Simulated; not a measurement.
Reactions of `C#C[Si](F)(F)Cl`.

Calculated with an electronic-structure code (gas phase, PBE0-D4/def2-TZVP geometries, no zero-point term in ΔE). CBS: MP2 limit from def2 TZ/QZ plus the TZ coupled-cluster correction, frozen cores. This one scheme is used for every species, atoms too. DFT in def2-TZVPP. B3LYP here is the variant with VWN-RPA as its local correlation; programs differ in this. No spin–orbit coupling; open shells (•) take unrestricted orbitals. Spin–orbit coupling would lower the free atoms: a little for C, Cl, F, Si. Each species was taken in one conformer, which may not be the lowest.

| reaction | LDA (SPW92) (kcal/mol) | HF/CBS(def2) (kcal/mol) | ωB97X-V (kcal/mol) | B3LYP-D4 (kcal/mol) | CCSD(T)/CBS(def2) (kcal/mol) |
| --- | --- | --- | --- | --- | --- |
| `C#C[Si](F)(F)Cl` + NH₃ → `N[Si](F)(F)Cl` + acetylene | -8.9 | -10.6 | -8.8 | -8.0 | -8.0 |
| `C#C[Si](F)(F)Cl` + acetylene → `C#C[Si](F)(F)C#C` + HCl | 14.1 | 15.0 | 14.8 | 13.8 | 14.1 |
| `C#C[Si](F)(F)Cl` → 2 C• + Cl• + 2 F• + H• + Si• | 875.8 | 561.4 | 758.7 | 752.9 | 763.0 |
| `C#C[Si](F)(F)Cl` + H–F → `C#C[Si](F)(F)F` + HCl | -12.0 | -17.5 | -13.1 | -13.2 | -12.8 |
| `C#C[Si](F)(F)Cl` + H₂ → `F[SiH](F)Cl` + acetylene | 4.4 | -0.6 | 3.4 | 4.5 | 4.2 |
| `C#C[Si](F)(F)Cl` + H₂ → `C#C[SiH](F)Cl` + H–F | 30.3 | 31.2 | 31.1 | 31.5 | 30.7 |

Largest T1 diagnostic: 0.013, for `C#C[Si](F)(F)C#C`.

Wall times of runs on species here (2 to 9 atoms): PBE0-D4/def2-TZVPP single point (11 runs), 0.05 to 8.5 s each; PBE0-D4/def2-TZVP vibrational analysis (10 runs), 0.15 s to 2.2 min each. They ran on 2 to 4 threads of various AMD EPYC and Arm Neoverse processors (where recorded). Some hosts were shared with other jobs. The program was a development build.
